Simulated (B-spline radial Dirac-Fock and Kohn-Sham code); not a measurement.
## The Fr-like isoelectronic sequence (87 electrons), Z = 87 to 103

Level of theory: Dirac-Fock ΔSCF + Breit + QED; a radial finite-basis atomic code. Binding energies in eV, tabulated ground configurations. Correlation and solid-state effects are left out.

| ion | configuration | 2p3/2 | 3p1/2 | 4f7/2 | 5s | outermost level | NIST ionisation energy |
| --- | --- | --- | --- | --- | --- | --- | --- |
| Fr | [Rn] 7s1 | 15031.8 | 4328.7 | 257.8 | 243.4 | 3.58 (7s) | 4.072741 |
| Ra⁺ | [Rn] 7s1 | 15458.4 | 4504.0 | 293.0 | 271.2 | 9.44 (7s) | 10.14718 |
| Ac²⁺ | [Rn] 7s1 | 15893.0 | 4685.4 | 330.7 | 301.2 | 16.60 (7s) | 17.436 ± 0.006 |
| Th³⁺ | [Rn] 5f1 | 16327.6 | 4864.8 | 362.7 | 325.4 | 26.56 (5f) | 28.648 ± 0.025 |
| Pa⁴⁺ | [Rn] 5f1 | 16776.5 | 5057.4 | 403.7 | 358.4 | 42.76 (5f) | 44.3 ± 0.4 |
| U⁵⁺ | [Rn] 5f1 | 17233.2 | 5256.2 | 447.0 | 393.3 | 60.72 (5f) | 62 ± 1.6 |
| Np⁶⁺ | [Rn] 5f1 | 17697.5 | 5461.3 | 492.3 | 430.1 | 80.29 (5f) | – |
| Pu⁷⁺ | [Xe] 4f14 5d10 5f3 6s2 6p4 | 18160.3 | 5662.4 | 529.9 | 459.4 | 95.50 (5f) | – |
| Am⁸⁺ | [Xe] 4f14 5d10 5f3 6s2 6p4 | 18638.6 | 5879.1 | 578.1 | 499.0 | 117.3 (5f) | – |
| Cm⁹⁺ | [Xe] 4f14 5d10 5f5 6s2 6p2 | ? | ? | ? | ? | ? | ? |
| Bk¹⁰⁺ | [Xe] 4f14 5d10 5f5 6s2 6p2 | 19606.7 | 6319.9 | 668.6 | 572.5 | 157.9 (5f) | 171 ± 9 |
| Cf¹¹⁺ | [Xe] 4f14 5d10 5f5 6s2 6p2 | 20106.6 | 6555.8 | 721.7 | 616.7 | 183.3 (5f) | 201 ± 10 |
| Es¹²⁺ | [Xe] 4f14 5d10 5f5 6s2 6p2 | 20614.0 | 6798.7 | 776.6 | 662.7 | 206.1 (6p) | – |
| Fm¹³⁺ | [Xe] 4f14 5d10 5f5 6s2 6p2 | 21128.9 | 7048.8 | 833.4 | 710.5 | 229.2 (6p) | 257 ± 12 |
| Md¹⁴⁺ | [Xe] 4f14 5d10 5f6 6s2 6p1 | 21644.3 | 7298.4 | 884.8 | 753.5 | 250.7 (6p) | 282 ± 14 |
| No¹⁵⁺ | [Xe] 4f14 5d10 5f7 6s2 | 22166.6 | 7554.9 | 937.3 | 797.8 | 288.2 (5f) | 312 ± 16 |
| Lr¹⁶⁺ | [Xe] 4f14 5d10 5f7 6s2 | 22703.1 | 7826.7 | 998.8 | 850.4 | 319.5 (5f) | 344 ± 17 |

Question: Fill in the row of Cm⁹⁺.

Answer: 2p3/2 19114.3, 3p1/2 6090.9, 4f7/2 617.4, 5s 530.1, outermost 133.8 (5f), NIST 144 ± 7 eV.

NIST's values are for the lowest levels; a dash marks a value that is missing or belongs to another shell. Their kind here: measured, semi-empirical, theoretical. Where a p, d or f shell is open in either ion the computed value averages over both j values and all terms, while the table refers to the lowest levels; that difference holds spin-orbit splitting (largest in heavy or highly charged ions), term energies where several electrons share open shells, and correlation, and it can reach 10 % or more.
